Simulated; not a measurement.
The structure below was handed to an optimiser as a first guess. C2H5Si (intended: SMILES [CH2][Si]C), all coordinates scaled by 1.25.

```xyz
8

C      2.1589    -0.3704     0.1249
Si     0.1978    -0.3255     1.1862
C     -1.7355     0.1542    -0.1425
H      3.2276    -0.9438     0.7211
H      2.5096     0.6994    -0.6278
H     -1.8089     1.4924    -0.3760
H     -1.6546    -0.4792    -1.3436
H     -2.8949    -0.2271     0.4576
```
Charge 0, spin multiplicity 2.

Calculation: PBE-D3(BJ)/def2-TZVP, unrestricted.

After 26 energy evaluations the energy has fallen by 130.5 kcal/mol and the intended bonds are there. Against the start: Newly counted as bonds: C1–H4 (1.35 → 1.09 Å), C1–H5 (1.35 → 1.10 Å), Si2–C3 (2.39 → 1.89 Å), C3–H6 (1.36 → 1.10 Å), C3–H7 (1.36 → 1.10 Å), C3–H8 (1.36 → 1.10 Å). The end point (Cs): minimum.

Final geometry:
```xyz
8

C      1.7379    -0.2741     0.2062
Si     0.1943    -0.0364     0.9243
C     -1.3791     0.2170    -0.0977
H      2.6508    -0.4209     0.7828
H      1.8480    -0.2846    -0.8832
H     -1.8399     1.1901     0.1194
H     -1.0955     0.1788    -1.1608
H     -2.1167    -0.5701     0.1089
```

At the end point <S²> = 0.76. Bonds are judged by distance (1.2 times the sum of covalent radii, 1.32 for bridging hydrogen, 1.5 where pieces are held stiffly; atoms across a flat four-ring of two O, N, S or halogen bridges, and doubly bridged s-block atoms, are not joined).
